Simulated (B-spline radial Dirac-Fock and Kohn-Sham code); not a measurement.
**Electron momentum distribution of Mt: Compton profiles**

System: the Mt atom, configuration 1s2 2s2 2p6 3s2 3p6 3d10 4s2 4p6 4d10 4f14 5s2 5p6 5d10 5f14 6s2 6p6 6d8 7s1 (not the ground configuration).

Level of theory: the impulse approximation on configuration-average Dirac-Fock orbitals; a B-spline atomic structure program. pz is in atomic units of momentum; subshell profiles are per electron, for a selection of subshells; open shells are spread over both j values by their weights.

```tsv
pz	J total	J 1s1/2	J 3d3/2	J 6d5/2	J 7s1/2
0	12.11	0.00550	0.0195	0.370	1.22
0.1	12.03	0.00550	0.0195	0.370	1.14
0.2	11.80	0.00550	0.0195	0.369	0.938
0.3	11.51	0.00550	0.0195	0.368	0.683
0.4	11.20	0.00550	0.0195	0.365	0.445
0.5	10.89	0.00550	0.0195	0.357	0.267
0.6	10.60	0.00550	0.0195	0.343	0.153
0.8	9.958	0.00550	0.0195	0.299	0.0624
1	9.233	0.00550	0.0195	0.243	0.0506
1.2	8.464	0.00550	0.0195	0.187	0.0496
1.4	7.725	0.00550	0.0195	0.137	0.0432
1.6	7.070	0.00550	0.0195	0.0965	0.0329
1.8	6.522	0.00550	0.0195	0.0659	0.0228
2	6.079	0.00549	0.0195	0.0439	0.0148
2.5	5.315	0.00549	0.0195	0.0151	0.00544
3	4.794	0.00549	0.0195	0.00658	0.00413
4	3.844	0.00548	0.0195	0.00504	0.00330
5	2.972	0.00548	0.0195	0.00396	0.00141
7	1.945	0.00545	0.0194	0.00101	0.000527
10	1.309	0.00541	0.0190	0.000427	0.000254
15	0.7045	0.00530	0.0168	0.000163	7.07e-05
20	0.4122	0.00515	0.0128	4.07e-05	3.80e-05
30	0.1724	0.00477	0.00544	3.00e-05	6.75e-06
40	0.08601	0.00430	0.00191	1.24e-05	5.20e-06
60	0.02936	0.00330	0.000237	1.38e-06	< 1e-6
100	0.007612	0.00173	8.47e-06	< 1e-6	< 1e-6
```

J(0) = 12.11. The 6d5/2 subshell gives the largest part, 15 %.

Mean momentum ⟨p⟩ by subshell (a.u.): 1s1/2 163, 2s1/2 57.5, 2p1/2 73.4, 2p3/2 50.6, 3s1/2 27.1, 3p1/2 32.2, 3p3/2 25.5, 3d3/2 30.5, 3d5/2 28.9, 4s1/2 14.6, 4p1/2 16.5, 4p3/2 13.8, 4d3/2 15.6, 4d5/2 14.9, 4f5/2 16.7, 4f7/2 16.4, 5s1/2 7.78, 5p1/2 8.44, 5p3/2 7.14, 5d3/2 7.50, 5d5/2 7.16, 5f5/2 6.69, 5f7/2 6.53, 6s1/2 3.53, 6p1/2 3.63, 6p3/2 2.82, 6d3/2 2.23, 6d5/2 2.00, 7s1/2 0.978.

Values without a named source are computed, but for edge energies of neutral atoms, which are taken from tables.
